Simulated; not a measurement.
Relative stability

The two ends of one reaction step of CH₄BF₂N, singlet (PBE0-D4/def2-TZVP).

A:

B1  (-0.564, -1.050, 0.227)
H2  (0.511, -1.622, 0.200)
F3  (-1.428, -1.380, -0.794)
F4  (-1.181, -1.024, 1.459)
N5  (-0.206, 0.534, -0.062)
C6  (0.947, 0.997, -0.261)
H7  (-0.986, 1.187, -0.079)
H8  (1.122, 2.054, -0.447)
H9  (1.784, 0.304, -0.243)
(Å)

B:

```
atom    x (Å)    y (Å)    z (Å)
  B1  -1.0884  -0.8060   0.2717
  H2   1.4385  -0.5210  -0.3776
  F3  -0.5197  -1.9991   0.1102
  F4  -2.3779  -0.7810   0.6054
  N5  -0.3724   0.3736   0.1008
  C6   1.0223   0.4787  -0.2585
  H7  -0.8571   1.2448   0.2366
  H8   1.5993   0.9950   0.5142
  H9   1.1555   1.0148  -1.2026
```

Computed with an electronic-structure code (basis: def2-TZVPP); correlated methods freeze the cores. B3LYP uses VWN-RPA correlation.

Problem. Which structure is lower at CCSD(T), and by how much? (An estimate is asked for; the value comes from the calculation.)

Solution. Computed: B, by 1.674 eV (electronic energy, against the other). By their contacts, A is CH₄BF₂N ([CH2][NH][BH]([F])[F]) and B is CH₄BF₂N ([CH3][NH][B]([F])[F]).

All methods give the same order:

```csv
method,E(B) − E(A) (eV)
SPW92,-1.853
PBE-D4,-1.715
BLYP-D4,-1.626
r2SCAN-D4,-1.787
B97M-V,-1.814
PBE0-D4,-1.838
B3LYP-D4,-1.739
r2SCAN0-D4,-1.876
BHLYP-D4,-1.841
CAM-B3LYP-D4,-1.791
wB97X-V,-1.779
wB97M-V,-1.769
B2PLYP,-1.734
PBE-QIDH,-1.863
RPA on PBE,-1.616
HF,-1.852
MP2,-1.759
CCSD,-1.726
CCSD(T),-1.674
```

No T1 diagnostic of these runs exceeds 0.013.

Labels in which every atom is bracketed show which atoms are joined, not bond orders.

For scale, one of the runs: CCSD(T)/def2-TZVPP, 211 basis functions (an equivalent command: `dft run in.yaml --threads 4`). The run took 73 s on 4 CPU threads (shared host), with 3.3 GiB of host memory at its peak.
